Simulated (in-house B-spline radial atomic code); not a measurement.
# Ionising Np5+ with different functionals

Computed with a radial B-spline atomic code at the basis-set limit: scalar-relativistic (spin-free X2C) Hamiltonian, Fermi nucleus of rms radius 5.74355 fm, spin-polarised at highest spin, spherical fractional occupations for the functionals, and exact exchange of hybrids averaged over the configuration. The ionisation energy is the difference of two self-consistent energies, [Rn] 5f2 → [Rn] 5f1, without Breit or QED terms; ε is the level of the shell that loses the electron (its least bound occupied spin orbital). There is no spin-orbit coupling in this Hamiltonian.

```csv
method,rung,ΔSCF (eV),-ε(5f) (eV)
PBE0,global hybrid,65.61,59.84
B3LYP,global hybrid,65.58,59.32
TPSSh,global hybrid,65.60,58.39
BHandHLYP,global hybrid,65.04,61.70
r2SCAN0,global hybrid,?,?
B97-1,global hybrid,65.63,59.46
HSE06,range-separated hybrid,65.56,59.38
wB97X,range-separated hybrid,65.46,62.32
CAM-B3LYP,range-separated hybrid,?,?
LC-wPBE,range-separated hybrid,65.68,62.71
```

(1) What does r2SCAN0 give?

(2) What does CAM-B3LYP give?

(3) Among the functionals, which spreads more, the ΔSCF values or the orbital energies?

(4) How do they compare with the NIST value?

## Answers

(1) ΔSCF 65.38 eV, and -ε(5f) = 59.66 eV.

(2) ΔSCF 65.49 eV, and -ε(5f) = 61.21 eV.

(3) The orbital energies: ΔSCF values span about 0.65 eV and the orbital energies 4.32 eV; here energy differences depend much less on the functional than eigenvalues do.

(4) NIST lists 65 eV ± 2 (tabulated theory, ground level to ground level). Errors run from +0.04 to +0.68 eV; all lie within about twice that uncertainty, so the table can't rank the methods.

Run times: 10 timed runs behind this took 1.1 to 7.4 s of wall time each (median 1.5 s), on one thread (processor not recorded).
